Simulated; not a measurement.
Md2+, 99 electrons, occupied as [Rn] 5f13.

All-electron calculation, Dirac Kohn-Sham, PBE, spin-unpolarised, spherical densities, point nucleus; open shells are shared between the two j in proportion to 2j + 1. Program: a radial shooting solver on a logarithmic mesh with Libxc functionals.

Energy parts (eV):
total: -975727.25
kinetic: 1275811.96
electron-nucleus: -2593369.48
Hartree: 357408.69
exchange-correlation: -15578.42

Orbitals (lengths in bohr, moments of r in powers of bohr; r(max) is where P^2 peaks):
| orbital | occ. | eigenvalue (eV) | r(max) |
|---|---|---|---|
| 1s1/2 | 2 | -146256.9 | 0.006739 |
| 2s1/2 | 2 | -28344.18 | 0.04172 |
| 2p1/2 | 2 | -27390.52 | 0.02889 |
| 2p3/2 | 4 | -21220.32 | 0.03909 |
| 3s1/2 | 2 | -7367.763 | 0.1186 |
| 3p1/2 | 2 | -6938.375 | 0.1092 |
| 3p3/2 | 4 | -5481.851 | 0.1292 |
| 3d3/2 | 4 | -4836.182 | 0.09856 |
| 3d5/2 | 6 | -4559.238 | 0.1037 |
| 4s1/2 | 2 | -1983.393 | 0.2629 |
| 4p1/2 | 2 | -1785.546 | 0.2582 |
| 4p3/2 | 4 | -1388.369 | 0.2959 |
| 4d3/2 | 4 | -1084.780 | 0.2824 |
| 4d5/2 | 6 | -1014.861 | 0.2927 |
| 4f5/2 | 6 | -614.7917 | 0.2438 |
| 4f7/2 | 8 | -595.2541 | 0.2482 |
| 5s1/2 | 2 | -467.4783 | 0.5337 |
| 5p1/2 | 2 | -385.7574 | 0.5445 |
| 5p3/2 | 4 | -282.0896 | 0.6192 |
| 5d3/2 | 4 | -164.7368 | 0.6539 |
| 5d5/2 | 6 | -149.5109 | 0.6771 |
| 6s1/2 | 2 | -76.5895 | 1.119 |
| 6p1/2 | 2 | -52.4064 | 1.213 |
| 6p3/2 | 4 | -36.7409 | 1.438 |
| 5f5/2 | 5.57143 | -21.2973 | 0.7972 |
| 5f7/2 | 7.42857 | -19.1477 | 0.8147 |

The highest occupied level is 5f7/2 at -19.148 eV. The density falls to 0.001 e/bohr^3 at r = 3.49 bohr. Summed over all electrons, <r^2> = 52.06 bohr^2, which gives a Langevin (diamagnetic) susceptibility term of -41.2 x 10^-6 cm^3/mol.

Cost: the run behind this took 0.21 s of wall time on one thread (processor not recorded).
